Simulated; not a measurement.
Correlation energies from several functionals, in hartree. Species: Mg [Ne] 3s2; Be2+ [He]; Cn [Rn] 5f14 6d10 7s2. Calculated with a radial shooting solver on a logarithmic mesh with Libxc functionals: non-relativistic Kohn-Sham, PBE, spin-polarised, spherical densities, point nucleus. Every spin shell is full or empty, so the densities are truly spherical. Functionals are evaluated on that one density, not self-consistently.

functional        Mg       Be2+       Cn
PW92        -0.88764   -0.15007  -12.205
VWN5        -0.89176   -0.15086  -12.251
Wigner      -0.60477   -0.10421  -6.0869
PBE         -0.40910  -0.045569  -7.4206
PBEsol      -0.48341  -0.058148  -8.2425
LYP         -0.46060  -0.049242  -6.2578
AM05        -0.79815   -0.13076  -11.581
OP (B88)    -0.44382  -0.065754  -6.1745
r2SCAN      -0.41384  -0.041501  -7.4756
Tao-Mo      -0.36884  -0.031628  -7.2921

Run times: 3 timed runs behind this took 0.11 to 0.53 s of wall time each, on one thread (processor not recorded).
